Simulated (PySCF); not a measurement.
Electrostatic solvation of a mixed set.

Level: CAM-B3LYP/def2-SVPD in PySCF, non-relativistic, each on one gas-phase PBE0-D3(BJ)/def2-SVP geometry that isn't relaxed in the solvent. The solvent is an IEF-PCM continuum (Bondi radii, 1.10 Å for H, scaled by 1.2). The model holds no explicit solvent molecules, cavitation or dispersion.

Problem. Order them by E(solvent) − E(gas) in chloroform (ε = 4.711), most negative first (kcal/mol).
A. `[CH3:1]/[C:2]([F:3])=[C:4](/[CH3:5])[C:6](=[O:7])[Cl:8]` with C2–C4–C6–O7 1°
B. `CP(C)C`
C. `[OH:1][c:2]1[cH:3][cH:4][cH:5][cH:6][c:7]1[F:8]` with H–O1–C2–C3 180°

Solution. C (-3.3), A (-2.9), B (-1.9).

```json
{"SMILES": "Oc1ccccc1F", "charge": "0", "ΔE (kcal/mol)": "-3.3", "polarisation term (kcal/mol)": "-3.6", "HOMO shift (eV)": "+0.04", "dipole gas (D)": "0.92", "dipole solvent (D)": "1.12", "atoms": "13", "lowest singlet, gas (eV)": "5.24", "lowest singlet, solvent (eV)": "5.23"}
{"SMILES": "C/C(F)=C(/C)C(=O)Cl", "charge": "0", "ΔE (kcal/mol)": "-2.9", "polarisation term (kcal/mol)": "-3.3", "HOMO shift (eV)": "+0.16", "dipole gas (D)": "2.32", "dipole solvent (D)": "2.87", "atoms": "14", "lowest singlet, gas (eV)": "4.72", "lowest singlet, solvent (eV)": "4.82"}
{"SMILES": "CP(C)C", "charge": "0", "ΔE (kcal/mol)": "-1.9", "polarisation term (kcal/mol)": "-2.1", "HOMO shift (eV)": "-0.05", "dipole gas (D)": "1.25", "dipole solvent (D)": "1.67", "atoms": "13", "lowest singlet, gas (eV)": "6.36", "lowest singlet, solvent (eV)": "6.57"}
```

The polarisation term is half the interaction of the solute with the induced surface charges. Singlets are vertical TDDFT energies (frozen core, non-equilibrium response), the lowest in each medium.

Cost: 6 timed runs behind this (TDDFT CAM-B3LYP/def2-SVPD; inputs of 13 to 14 atoms) took 14 s to 6.4 min of wall time each (median 61 s), on one thread of Arm Neoverse V1 (where recorded). Some hosts were shared with other jobs.
